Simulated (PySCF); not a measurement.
C2H5GeN.
SMILES: `[C](#N)[GeH2][CH3]`

The closed-shell ground state was solved at several levels (PySCF, density fitting, gas phase). Isolated species at its GFN2-xTB geometry, gas phase. Relativistic effects, spin–orbit coupling among them, are left out although an element past zinc is present.

```
                       level  basis functions  total energy (Eh)  HOMO (eV)  LUMO (eV)  gap (eV)  dipole (D)
         CAM-B3LYP/def2-SVPD              138         -2210.6536     -10.80       0.50     11.30        4.34
B3LYP/pcJ-1 (pcSseg-1 on Ge)              172         -2210.8084      -9.16      -0.36      8.80        4.23
```

Problem. What might PBE0/pcSseg-1 (117 basis functions) give for the same quantities?

Solution. Total energy -2210.3018 Eh, HOMO -9.43 eV, LUMO -0.14 eV, gap 9.29 eV, dipole 4.24 D.

Problem. Over all these levels, which gives the widest orbital gap and which the narrowest?

Solution. CAM-B3LYP/def2-SVPD (range-separated hybrid) has the widest, 11.30 eV, and B3LYP/pcJ-1 (pcSseg-1 on Ge) (global hybrid, 20 % exact exchange) the narrowest, 8.80 eV. Functional and basis both differ between the two, so the spread mixes both effects.

Problem. How far do the dipole and the HOMO energy spread over the levels?

Solution. The dipole runs from 4.23 to 4.34 D (mean 4.27 D) and the HOMO from -10.80 to -9.16 eV.

Time and hardware: 3 timed runs behind this (inputs of 9 atoms) needed 30 to 76 s of wall time each, on one thread of Intel Xeon at 2.5 GHz. Of these: PBE0/pcSseg-1 NMR shielding, 30 s; TDDFT CAM-B3LYP/def2-SVPD, 36 s. Each time covers all that its run computed. The hosts were shared, so the times are rough.
